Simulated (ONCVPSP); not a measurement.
**Before and after: ONCV potential for plutonium (Pu)**

plutonium (Pu), optimised norm-conserving Vanderbilt (ONCV), made with ONCVPSP 4.0.1 (PBE, scalar-relativistic). Core [Xe] 4f14 5d10, reference 5f5 6s2 6p6 6d1 7s2. Waves: 6s+7s: rc 2.30 bohr, ncon 4, nbas 8, qcut 4.2 1/bohr, 2 projectors; 6p: rc 1.85 bohr, ncon 4, nbas 7, qcut 5.2 1/bohr, 3 projectors, debl 2.3 Ha; 6d: rc 2.90 bohr, ncon 3, nbas 7, qcut 3.9 1/bohr, 2 projectors, debl 2.8 Ha; 5f: rc 1.15 bohr, ncon 4, nbas 7, qcut 9.1 1/bohr, 3 projectors, debl 0.6 Ha. Local part: polynomial inside 0.95 bohr (lpopt 5, dvloc0 4 Ha). Core correction: none.

All-electron outer shells of the reference configuration (PBE, scalar-relativistic, ld1.x):

```
shell  level (eV)  outermost node (bohr)  outermost maximum (bohr)
   5d     -110.20                   0.41                      0.76
   6s      -52.01                   0.75                      1.29
   6p      -24.68                   0.85                      1.54
   5f       -5.15                   0.42                      0.98
   7s       -4.38                   1.67                      3.34
   6d       -2.19                   1.02                      2.33
```

Change: d: debl 0.85.

Cutoffs: the cutoffs (Ha) at which the residual kinetic energy of the hardest occupied pseudo-wave falls to 1 and 0.1 mHa per electron; they do not see the model core or the augmentation charge, which bear on the density cutoff. Errors are all-electron minus pseudo energies relative to the spin-unpolarised reference configuration.

What does the change do?

The potential gets neither clearly harder nor softer (136 Ha and 158 Ha → 136 Ha and 158 Ha); both files keep a bound ghost (f, s); the errors of the 4 common tests hardly move; the range in which the d phases agree widens (upper end 1.3 → 4.8).

```csv
quantity,base,changed
"cutoff, loose",136 Ha,136 Ha
"cutoff, tight",158 Ha,158 Ha
bound ghosts,"s, f","s, f"
GHOST(+) flags under 300 eV,"p at 4.9 eV, d at 42.1 eV","p at 4.9 eV, d at 10.7 eV"
"error for 5f6 6s2 6p6 6d0 7s2, meV [ΔE -1.83 eV]",-69,-69
"error for 5f6 6s2 6p6 6d0 7s1, meV [ΔE 4.50 eV]",-63,-62
"error for 5f6 6s2 6p6 6d0 7s0, meV [ΔE 16.22 eV]",-48,-48
"error for 5f6 6s2 6p6 6d0 7s0 7p1, meV [ΔE 8.41 eV]",-42,-42
s: phases at 2.34 bohr within 0.05 rad from the reference energy up to (Ha; the scan ends near 5),3.0,3.0
p: phases at 1.87 bohr within 0.05 rad from the reference energy up to (Ha; the scan ends near 5),to the end of the scan,to the end of the scan
d: phases at 2.95 bohr within 0.05 rad from the reference energy up to (Ha; the scan ends near 5),1.3,4.8
f: phases at 1.17 bohr within 0.05 rad from the reference energy up to (Ha; the scan ends near 5),to the end of the scan,to the end of the scan
```

 A true bound ghost makes a file unfit for plane-wave use even where its test errors are small: the radial tests pick states by their node count and pass the ghost by.

The phases are scanned on a grid, which can step over a narrow ghost, so a range of agreement may be shorter than given.

Time and hardware: of two timed runs behind this, the shorter took 7.5 s of wall time and the longer 7.7 s, on one thread (processor not recorded).
